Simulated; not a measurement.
## Energy profile

The step: CH₅FSi ([CH3][SiH2][F]) + CH₄ → C₂H₈Si (C[SiH2]C) + HF; bonds formed: Si1–C7, F2–H6; bonds broken: Si1–F2, H6–C7 (atoms numbered as in the saddle structure below).

Si1  (-0.267, -0.302, -0.612)
F2  (1.709, -0.107, -0.502)
H3  (-0.059, -0.512, -2.063)
H4  (-1.717, 0.091, -0.555)
C5  (-0.175, -1.735, 0.571)
H6  (1.049, 0.855, -0.163)
C7  (0.066, 1.678, 0.118)
H8  (0.732, -2.321, 0.430)
H9  (-0.185, -1.369, 1.602)
H10  (-1.055, -2.371, 0.444)
H11  (-0.485, 2.196, -0.665)
H12  (-0.539, 1.583, 1.019)
H13  (0.926, 2.314, 0.377)
(Å)

Electronic energies by CCSD(T) at an estimated basis limit (MP2 extrapolated from triple and quadruple zeta, plus CCSD(T) − MP2 in triple zeta), on PBE0-D4/def2-TZVP structures; C2H9FSi, closed shell; no counterpoise correction. Computed with an electronic-structure code (basis: def2-TZVPP and def2-QZVPP); correlated methods freeze the cores. Extrapolation: Hartree–Fock as exp(−7.88 √X), correlation as X^−2.97.

Give the profile in eV, counted from the separated reactants. (An estimate is asked for; the value comes from the calculation.)

The calculation gives:
| point | eV |
| --- | --- |
| separated: CH5FSi (linked as [CH3][SiH2][F]; Si1, F2, H3, H4, C5, H8, H9, H10; singlet) + CH4 (H6, C7, H11, H12, H13; singlet) | 0.000 |
| start structure | -0.053 |
| saddle | 3.109 |
| end structure | 1.351 |
| separated: C2H8Si (linked as [CH3][SiH2][CH3]; Si1, H3, H4, C5, C7, H8, H9, H10, H11, H12, H13; singlet) + HF (F2, H6; singlet) | 1.473 |

The T1 diagnostic stays at or below 0.012.

For scale, one of the runs: CCSD(T)/def2-TZVPP, 261 basis functions, launched by `dft run in.yaml --threads 4 --pin off --events-out ev --progress --plain --max-ram 9574MiB`. Hardware: 4 CPU threads of an Intel Xeon, shared host. Wall time 3 min; peak host memory 6.3 GiB.
